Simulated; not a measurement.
Rg XXIV, configuration [Xe] 4f14 5d(3/2: 4, 5/2: 5) 5f(5/2: 6, 7/2: 3) 6s2 (not the ground configuration).

Method: Dirac Kohn-Sham, BLYP, spin-unpolarised, spherical densities, finite nucleus; Fermi nuclear charge, rms radius 6.05 fm (estimated from 0.836 A^(1/3) + 0.57 fm); computed with a radial shooting solver on a logarithmic mesh with Libxc functionals.

Energy parts (eV):
part                       energy
total                 -1251661.54
kinetic                1770322.16
electron-nucleus      -3401907.28
Hartree                 398124.34
exchange-correlation    -18200.76

Orbitals (lengths in bohr, moments of r in powers of bohr):
orbital  occ.  eigenvalue (eV)  <1/r>       <r>
1s1/2       2        -187289.2  181.6  0.009997
2s1/2       2        -38320.04  48.51   0.04099
2p1/2       2        -37361.60  49.16   0.03186
2p3/2       4        -27059.65  28.45   0.04508
3s1/2       2        -10637.73  17.03    0.1085
3p1/2       2        -10163.09  17.10    0.1003
3p3/2       4        -7677.337  11.58    0.1238
3d3/2       4        -6925.716  11.48    0.1056
3d5/2       6        -6495.722  10.65    0.1120
4s1/2       2        -3403.876  7.260    0.2327
4p1/2       2        -3171.124  7.191    0.2281
4p3/2       4        -2463.380  5.316    0.2709
4d3/2       4        -2099.156  5.150    0.2622
4d5/2       6        -1983.368  4.852    0.2736
4f5/2       6        -1505.766  4.641    0.2527
4f7/2       8        -1471.698  4.530    0.2580
5s1/2       2        -1257.665  3.389    0.4570
5p1/2       2        -1153.095  3.295    0.4635
5p3/2       4        -944.1967  2.586    0.5414
5d3/2       4        -788.7364  2.410    0.5653
5d5/2       5        -757.2685  2.296    0.5864
5f5/2       6        -568.9032  2.024    0.6364
5f7/2       3        -561.2334  1.986    0.6464
6s1/2       2        -593.3293  1.715    0.8446

The highest occupied level is 5f7/2 at -561.23 eV. The electron density at the nucleus is 3.2e+07 e/bohr^3. The density falls to 0.001 e/bohr^3 at r = 1.73 bohr. Summed over all electrons, <r^2> = 14.16 bohr^2, which gives a Langevin (diamagnetic) susceptibility term of -11.2 x 10^-6 cm^3/mol.

Timing: the calculation behind this took 0.24 s (wall time) on one thread (processor not recorded).
